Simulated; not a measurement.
Values are calculated unless marked as measured or tabulated.
Species: U I. Configuration: [Rn] 5f1 6d4 7s1 (not the ground configuration). Level of theory: scalar-relativistic Kohn-Sham, PBEsol, spin-polarised, spherical densities, point nucleus; open shells are filled with parallel spins first (spin-orbit coupling, left out, can overturn this in heavy ions) (a radial shooting solver on a logarithmic mesh with Libxc functionals).

Unscreened Slater integrals over Kohn-Sham orbitals (eV). They are taken over the spin-up orbitals.

integral,value
"F0(6d,6d)",8.6200
"F2(6d,6d)",4.4782
"F4(6d,6d)",2.9524
"F0(6d,7s)",7.2544
"G2(6d,7s)",2.7424
"F0(6d,5f)",10.732
"F2(6d,5f)",3.5754
"F4(6d,5f)",1.9199
"G1(6d,5f)",2.1512
"G3(6d,5f)",1.5901
"G5(6d,5f)",1.1927
"F0(6d,6p)",10.281
"F2(6d,6p)",4.6851
"G1(6d,6p)",4.9401
"G3(6d,6p)",3.0913
"F0(7s,7s)",6.5330
"F0(7s,5f)",8.2358
"G3(7s,5f)",0.52618
"F0(7s,6p)",8.0099
"G1(7s,6p)",0.77520
"F0(5f,5f)",18.354
"F2(5f,5f)",9.0965
"F4(5f,5f)",5.9155
"F6(5f,5f)",4.3322
"F0(5f,6p)",15.322
"F2(5f,6p)",7.0337
"G2(5f,6p)",4.9041
"G4(5f,6p)",3.5901
"F0(6p,6p)",13.843
"F2(6p,6p)",7.5596

Derived for the open shells (J is the average intra-shell exchange parameter used in DFT+U). 5f: F4/F2 = 0.650, F6/F2 = 0.476, J = (286 F2 + 195 F4 + 250 F6)/6435 = 0.7518 eV. 6d: Racah B = F2/49 - 5 F4/441 = 0.05792 eV, C = 35 F4/441 = 0.2343 eV, C/B = 4.05, F4/F2 = 0.659, J = (F2 + F4)/14 = 0.5308 eV.

Time and hardware: the calculation behind this took 0.52 s of wall time on one thread (processor not recorded).
